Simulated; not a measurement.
Values are calculated unless marked as measured or tabulated.
All-electron atom: Mn17+ in [He] 2s2 2p4.

Code: a radial shooting solver on a logarithmic mesh with Libxc functionals. Model: non-relativistic Kohn-Sham, PW91, spin-polarised, spherical densities, point nucleus; open shells are filled with parallel spins first.

Energy parts (eV):
| part | energy |
|---|---|
| total | -26126.127 |
| kinetic | 26117.707 |
| electron-nucleus | -55664.246 |
| Hartree | 4306.302 |
| exchange-correlation | -885.889 |

Orbitals (lengths in bohr, moments of r in powers of bohr; <r^-3> diverges for s and p1/2; r(90%) holds 90 % of the orbital's charge):
| orbital | occ. | eigenvalue (eV) | r(90%) | <r^-3> |
|---|---|---|---|---|
| 1s up | 1 | -7117.645 | 0.109 | - |
| 1s down | 1 | -7108.853 | 0.109 | - |
| 2s up | 1 | -1370.095 | 0.413 | - |
| 2s down | 1 | -1355.255 | 0.416 | - |
| 2p up | 3 | -1285.491 | 0.377 | 455.4 |
| 2p down | 1 | -1267.733 | 0.380 | 451.3 |
| 3s up | 0 | -539.0276 | 0.946 | - |
| 3s down | 0 | -535.2250 | 0.951 | - |
| 3p up | 0 | -512.1121 | 0.932 | 110.5 |
| 3p down | 0 | -507.9138 | 0.938 | 109.9 |
| 3d up | 0 | -477.0199 | 0.850 | 17.36 |
| 3d down | 0 | -472.2310 | 0.857 | 16.82 |

The highest occupied level is 2p down at -1267.7 eV. For comparison, the ionisation energy in NIST's Atomic Spectra Database is 1320 eV (semi-empirical). In exact Kohn-Sham theory the highest level is minus the ionisation energy, but local and semilocal functionals leave it too shallow, through self-interaction and a potential that decays too fast; potentials with the right tail come closer.

Timing: the run behind this needed 0.12 s of wall time on one thread (processor not recorded).
